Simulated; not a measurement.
The numbers below are computed, except where a source is named.
All-electron atom: the gadolinium ion Gd4+ in [Xe] 4f6. Code: a radial shooting solver on a logarithmic mesh with Libxc functionals. Model: scalar-relativistic Kohn-Sham, PBEsol, spin-unpolarised, spherical densities, finite nucleus; Fermi nuclear charge, rms radius 5.1569 fm.

Normalised radial functions P(r) = r R(r), r in bohr:

r              4p       4d       5s
0.002365   0.0114   0.0001   0.0879
0.002709   0.0143   0.0001   0.0966
0.003129   0.0183   0.0002   0.1064
0.003585   0.0231   0.0003   0.1159
0.004107   0.0290   0.0004   0.1256
0.004705   0.0365   0.0006   0.1353
0.005434   0.0463   0.0009   0.1451
0.006225   0.0580   0.0013   0.1535
0.007132   0.0723   0.0019   0.1607
0.008171   0.0899   0.0028   0.1658
0.009437   0.1127   0.0041   0.1684
0.01081    0.1388   0.0059   0.1671
0.01239    0.1699   0.0085   0.1611
0.01419    0.2065   0.0121   0.1496
0.01639    0.2514   0.0176   0.1301
0.01878    0.2995   0.0249   0.1040
0.02151    0.3526   0.0351   0.0698
0.02465    0.4090   0.0490   0.0276
0.02846    0.4695   0.0691  -0.0250
0.03261    0.5232   0.0946  -0.0800
0.03736    0.5679   0.1282  -0.1368
0.0428     0.5962   0.1713  -0.1907
0.04943    0.5989   0.2292  -0.2373
0.05664    0.5657   0.2964  -0.2638
0.06489    0.4889   0.3756  -0.2651
0.07434    0.3623   0.4651  -0.2348
0.08585    0.1729   0.5664  -0.1643
0.09836   -0.0508   0.6601  -0.0632
0.1127    -0.3001   0.7406   0.0621
0.1291    -0.5461   0.7931   0.1945
0.1491    -0.7597   0.7991   0.3152
0.1708    -0.8715   0.7399   0.3816
0.1957    -0.8558   0.6038   0.3763
0.2242    -0.6886   0.3855   0.2855
0.259     -0.3492   0.0727   0.1019
0.2967     0.0881  -0.2764  -0.1241
0.3399     0.5721  -0.6405  -0.3507
0.3894     1.0203  -0.9740  -0.5181
0.4497     1.3673  -1.2427  -0.5708
0.5152     1.5182  -1.3802  -0.4717
0.5903     1.4861  -1.3908  -0.2351
0.6763     1.3030  -1.2855   0.0956
0.781      1.0126  -1.0819   0.4731
0.8948     0.7178  -0.8462   0.7799
1.025      0.4579  -0.6098   0.9817
1.175      0.2613  -0.4033   1.0514
1.356      0.1265  -0.2354   0.9874
1.554      0.0556  -0.1275   0.8308
1.78       0.0210  -0.0616   0.6282
2.04       0.0067  -0.0262   0.4257
2.356      0.0016  -0.0091   0.2484
2.699      0.0003  -0.0028   0.1314
3.092      0.0001  -0.0007   0.0606
3.543      0.0000  -0.0001   0.0239
4.091      0.0000  0.0000   0.0074
4.687      0.0000  0.0000   0.0020

4p: eigenvalue -322.66 eV, 2 radial nodes at r = 0.0955, 0.289 bohr, <r> = 0.584 bohr, 90 % of the charge inside 0.848 bohr. 4d: eigenvalue -193.83 eV, 1 radial node at r = 0.267 bohr, <r> = 0.633 bohr, 90 % of the charge inside 0.949 bohr. 5s: eigenvalue -91.186 eV, 4 radial nodes at r = 0.0266, 0.106, 0.276, 0.652 bohr, <r> = 1.29 bohr, 90 % of the charge inside 1.85 bohr.

The run behind this took 0.2 s of wall time on one thread (processor not recorded).
